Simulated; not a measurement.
Md43+, configuration [Kr] 4d10 4f12 (the NIST ground configuration).

Calculated with a radial shooting solver on a logarithmic mesh with Libxc functionals: Dirac Kohn-Sham, exchange-only B88, spin-unpolarised, spherical densities, finite nucleus; open shells are shared between the two j in proportion to 2j + 1; Fermi nuclear charge, rms radius 5.89 fm (estimated from 0.836 A^(1/3) + 0.57 fm).

Energy parts (eV):
total: -946015.71
kinetic: 1232905.19
electron-nucleus: -2409002.26
Hartree: 243756.29
exchange: -13674.93

Orbitals (lengths in bohr, moments of r in powers of bohr; <r^-3> diverges for s and p1/2):
orbital	occ.	eigenvalue (eV)	<r^-3>	<r>	<r^2>	small-component weight
1s1/2	2	-147461.4	-	0.01181	0.0001990	1.59e-01
2s1/2	2	-29904.07	-	0.04864	0.002879	3.82e-02
2p1/2	2	-29037.82	-	0.03875	0.001932	3.86e-02
2p3/2	4	-22871.30	49950	0.05027	0.003084	3.12e-02
3s1/2	2	-8953.248	-	0.1270	0.01864	1.34e-02
3p1/2	2	-8547.673	-	0.1185	0.01652	1.34e-02
3p3/2	4	-7083.485	13020	0.1389	0.02245	1.12e-02
3d3/2	4	-6447.641	2341	0.1190	0.01661	1.11e-02
3d5/2	6	-6167.541	1696	0.1248	0.01815	1.06e-02
4s1/2	2	-3500.567	-	0.2696	0.08216	5.22e-03
4p1/2	2	-3310.381	-	0.2656	0.08041	5.14e-03
4p3/2	4	-2890.572	3841	0.3013	0.1030	4.35e-03
4d3/2	4	-2591.642	672.1	0.2921	0.09800	4.15e-03
4d5/2	6	-2515.039	474.6	0.3018	0.1044	3.97e-03
4f5/2	5.14286	-2128.342	127.7	0.2786	0.08891	3.65e-03
4f7/2	6.85714	-2105.780	118.3	0.2830	0.09157	3.58e-03

The highest occupied level is 4f7/2 at -2105.8 eV. For comparison, the ionisation energy in NIST's Atomic Spectra Database is 2020 eV (theoretical). In exact Kohn-Sham theory the highest level is minus the ionisation energy, but local and semilocal functionals leave it too shallow, through self-interaction and a potential that decays too fast; potentials with the right tail come closer. The density falls to 0.001 e/bohr^3 at r = 0.93 bohr. The electron density at the nucleus is 1.325e+07 e/bohr^3. Summed over all electrons, <r^2> = 3.198 bohr^2, which gives a Langevin (diamagnetic) susceptibility term of -2.53 x 10^-6 cm^3/mol.

Beside tabulated values, note that spin-unpolarised runs miss the spin-polarisation part of the exchange energy of open shells.

Timing: the run behind this took 0.12 s (wall time) on one thread (processor not recorded).
